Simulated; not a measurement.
Task: These are the eigenvalues of the occupied orbitals of an atom or ion with whole-number occupations (hartree). All-electron calculation, scalar-relativistic Kohn-Sham, BLYP, spin-polarised, spherical densities, point nucleus. Program: a radial shooting solver on a logarithmic mesh with Libxc functionals.

orbital  eigenvalue
1s up     -3626.091
1s down   -3626.090
2s up     -660.5716
2s down   -660.5712
2p up     -559.9389
2p down   -559.9383
3s up     -162.2527
3s down   -162.2522
3p up     -133.8130
3p down   -133.8124
3d up     -106.6308
3d down   -106.6302
4s up     -38.92930
4s down   -38.92842
4p up     -29.62266
4p down   -29.62175
4d up     -19.42016
4d down   -19.41914
4f up      -8.29941
4f down    -8.29829
5s up      -7.74992
5s down    -7.74752
5p up      -5.03254
5p down    -5.03021
5d up      -2.03691
5d down    -2.03249
6s up      -1.13477
6s down    -1.11552
6p up      -0.58933
6p down    -0.56841

Which element is it, and in what charge state? The configuration may be excited. Open shells, if any, are filled with parallel spins first.

Result: Z = 86, radon, charge +1: Rn+ in [Hg] 6p5. The list shows which subshells hold electrons but not how many an open one holds; the 1s level, -3626.1 hartree, gives Z - s = 85.2 by -(Z - s)^2/2, which with screening and relativity narrows Z to a few neighbours, and the depths of the outer levels then fix element, charge and occupations together.

Run time: the calculation behind this took 0.46 s of wall time on one thread (processor not recorded).
